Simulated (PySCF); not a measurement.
**GeH5N**

The system: GeH5N, a small molecule; neutral, singlet. The structure, one conformer, was relaxed in the gas phase by PBE0-D3(BJ)/def2-SVP. No frequency run checks that it is a minimum.

SMILES: [NH2][GeH3]

Coordinates in Å:
```
Ge1    -0.707    0.007   -0.013
N2      1.080   -0.398    0.156
H3     -1.009    1.376   -0.675
H4     -1.339   -1.103   -0.870
H5     -1.304    0.005    1.405
H6      1.567   -0.477   -0.733
H7      1.596    0.257    0.738
```

Shieldings: GIAO PBE0/pcSseg-2. Shifts are against computed references at the same level: H TMS (σ 31.24 ppm). Core levels by delta-SCF with SCAN, pcX-2 on the ionised atom and pcseg-1 elsewhere, spin-free X2C; from the vacuum level, for chosen atoms.

Question: Give the NMR and core-level values of the distinct atoms.

Answer: 
```csv
atoms,bonded to,σ (ppm),δ (ppm),core level (eV)
Ge1,1 N + 3 H,1473.2,-,-
N2,1 Ge + 2 H,268.0,-,1s 404.63
H3 H4 H5,1 Ge,26.59,4.65,-
H6 H7,1 N,31.79,-0.54,-
```

Values are those of this one static structure, with the three H of a rotating XH3 group averaged; atoms that internal rotation interchanges would show their mean in an NMR spectrum.

Question: By CAM-B3LYP/def2-SVPD (TDDFT singlets, Tamm-Dancoff triplets, ionisation by delta-SCF), where does absorption start, and what does vertical ionisation take?

Answer: The lowest singlet lies at 6.19 eV (f 0.020), the strongest of the first 6 at 7.22 eV (f 0.053), the lowest triplet at 5.78 eV; vertical ionisation takes 9.86 eV.

Shieldings and excitations lack spin-orbit coupling, which matters at and next to atoms heavier than Zn.

The 3 runs behind this took 39 s in all, one thread each of Arm Neoverse N1 on a shared host, launched as `OMP_NUM_THREADS=1 python cluster_run.py task.json out`.
